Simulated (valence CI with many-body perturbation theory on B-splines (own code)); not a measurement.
Values are calculated unless marked as measured or tabulated.
## Sensitivity of CI+MBPT for Pa⁸⁶⁺

Method: valence CI with perturbative core correlation (CI+MBPT): three valence electrons over a frozen Dirac-Fock core [He], a basis of 6 s, 6 p, 5 d, 3 f, 1 g functions for each j, with the one-electron correlation potential Σ1, the two-electron term Σ2, the three-electron term Σ3, Breit, model QED; selected CI, second order for the rest, scaled by the run's own slope (own B-spline code, finite nucleus).

No measured spectrum was set against this ion. As an estimate, large intervals hold to a few tenths of a per cent, small ones and those within an open d or f shell to about a per cent.

The reference run has the lowest level (2s^2 2p1/2) J=1/2 and an ionisation energy of 30788.3 eV. Its largest variational space holds 3132 state functions.

Levels are named by their leading jj configuration (3d3/2^4 stands for four electrons in 3d with j = 3/2), which in mixed levels can hold well under half, so a name can repeat and another be missing. Letters in brackets count levels of one name in rising energy.

Reference levels: (2s 2p1/2^2) J=1/2 29.20, (2s^2 2p3/2) J=3/2 284.72, (2s 2p1/2 2p3/2) J=3/2 [a] 305.48, (2s 2p1/2 2p3/2) J=5/2 308.65, (2s 2p1/2 2p3/2) J=3/2 [b] 316.22, (2s 2p1/2 2p3/2) J=1/2 316.23, (2p1/2^2 2p3/2) J=3/2 346.05, (2s 2p3/2^2) J=5/2 591.54, (2s 2p3/2^2) J=1/2 602.35, (2s 2p3/2^2) J=3/2 602.40, (2p1/2 2p3/2^2) J=3/2 625.70, (2p1/2 2p3/2^2) J=5/2 627.22 Ry.

**Question.** Rank these changes by the mean size of the shift of these levels, smallest first.
A. QED terms on → off
B. highest l in the core sums 6 → 5
C. highest l in the core sums 6 → 2

**Answer.** B (3.6 cm⁻¹), C (440 cm⁻¹), A (340000 cm⁻¹).

Timing: 4 timed runs behind this took 3.3 to 4.1 s of wall time each, on one thread of Arm Neoverse V2. The hosts were shared with other jobs, which can slow a run.
